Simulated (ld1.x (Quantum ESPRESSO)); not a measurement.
## aluminium: TM pseudisation with PBEsol, fully relativistic reference atom.

aluminium (Al), norm-conserving Troullier–Martins (Kleinman–Bylander form), made with ld1.x (Quantum ESPRESSO) 7.5 (PBEsol, fully relativistic). Core [Ne], reference 3s2 3p1. Waves: 3s (bound): rc 2.00 bohr; 3p (bound): rc 1.95 bohr. Local part: all-electron potential smoothed inside 1.50 bohr (lloc = -1). Core correction: none.

Open shells are filled in proportion to 2j + 1 (rel_dist='average').

All-electron outer shells of the reference configuration (PBEsol, scalar-relativistic, ld1.x):

```tsv
shell	level (eV)	outermost node (bohr)	outermost maximum (bohr)
2s	-107.85	0.16	0.50
2p	-69.54	–	0.43
3s	-7.71	0.80	2.09
3p	-2.69	0.82	2.64
```

Results:

| Quantity | Value |
| --- | --- |
| Cutoffs needed | 10 Ry and 30 Ry (the cutoffs (Ry, on a coarse ladder) from which the occupation-weighted sum of valence levels, in a spherical-Bessel basis at the reference potential, stays within 10 and 1 mRy of its value at 400 Ry) |
| Ghost test | no extra level below or beside the all-electron valence levels (s, p1/2, p3/2, d, f tested) (spherical-Bessel basis up to 400 Ry, 20 bohr box) |
| Largest excitation error | +27 meV (all-electron minus pseudo) for 3s1 3p0, out of 7 test configurations |

Generation and tests took about 2.8 s on one core of a shared server CPU.
